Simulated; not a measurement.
`CB[SiH2]Cl` + NH₃ → `NB[SiH2]Cl` + CH₄  (ligand exchange at a B–C bond)

Gas-phase electronic energies from the program, PBE0-D4/def2-TZVP geometries. CCSD(T)/CBS is the MP2 limit (def2-TZVPP, def2-QZVPP) plus CCSD(T) − MP2 in def2-TZVPP, frozen cores. This one scheme is used for every species. DFT in def2-TZVPP. One conformer a species, not always the lowest.

`CB[SiH2]Cl`:

Cartesian coordinates in Å:
```
C -0.355 1.274 -0.881
B 0.183 -0.168 -0.686
Si 0.135 -1.047 1.126
Cl 1.273 -2.768 1.239
H -0.994 1.672 -0.091
H 0.562 1.891 -0.885
H -0.815 1.443 -1.857
H 0.662 -0.745 -1.620
H -1.269 -1.420 1.458
H 0.619 -0.132 2.196
```

NH₃:

Z-matrix (Å, degrees):
```
N
H 1 1.013
H 1 1.013 2 107.1
H 1 1.013 2 107.1 3 -114.5
```

`NB[SiH2]Cl`:

```xyz
9

N    -0.589   -1.443   -0.578
B    -0.793   -0.142   -0.152
Si    0.777    1.032    0.311
Cl    0.617    1.619    2.293
H    -1.343   -2.068   -0.813
H     0.321   -1.864   -0.674
H    -1.919    0.256   -0.062
H     0.842    2.276   -0.502
H     2.087    0.333    0.177
```

CH₄:

Z-matrix (Å, degrees):
```
C
H 1 1.090
H 1 1.090 2 109.5
H 1 1.090 2 109.5 3 -120.0
H 1 1.090 2 109.5 3 120.0
```

| species | BLYP-D4 energy (Eh) |
| --- | --- |
| `CB[SiH2]Cl` | -816.29139 |
| NH₃ | -56.56219 |
| `NB[SiH2]Cl` | -832.40884 |
| CH₄ | -40.50371 |

Question: Work out ΔE.

Answer: ΔE = (-832.40884) + (-40.50371) − (-816.29139) − (-56.56219) = -0.05897 Eh = -37.0 kcal/mol. CCSD(T)/CBS gives -35.4 kcal/mol.

Largest T1 diagnostic among the species: 0.012.

In def2-TZVPP, CCSD(T) changes the Hartree–Fock value by −0.9 kcal/mol (the triples alone add −0.4 kcal/mol) and MP2 changes it by −1.4 kcal/mol. At CCSD(T), def2-SVP lies −5.3 kcal/mol from the extrapolated value and def2-TZVPP −0.6 kcal/mol. Leaving LDA and LC-ωPBE aside and taking each functional with its dispersion term where it has one, the values, not all of them listed here, spread over 2.1 kcal/mol, from CAM-B3LYP-D4 to B97M-V. LDA lies −1.6 kcal/mol from PBE without D4.

Wall times of runs on species here (4 to 10 atoms): BLYP-D4/def2-TZVPP single point (4 runs), 0.25 to 3.4 s each; PBE0-D4/def2-TZVPP single point (4 runs), 0.25 to 4.7 s each; LC-wPBE/def2-TZVPP single point (3 runs), 0.75 to 4.2 s each; CCSD(T)/def2-QZVPP single point (2 runs), 4.8 to 10 s each; MP2/def2-QZVPP single point (2 runs), 23 to 30 s each; PBE0-D4/def2-TZVP vibrational analysis (4 runs), 1.7 s to 3 min each. They ran on 2 threads of various AMD EPYC and Arm Neoverse processors (where recorded). Some hosts were shared, and the program was a development build.
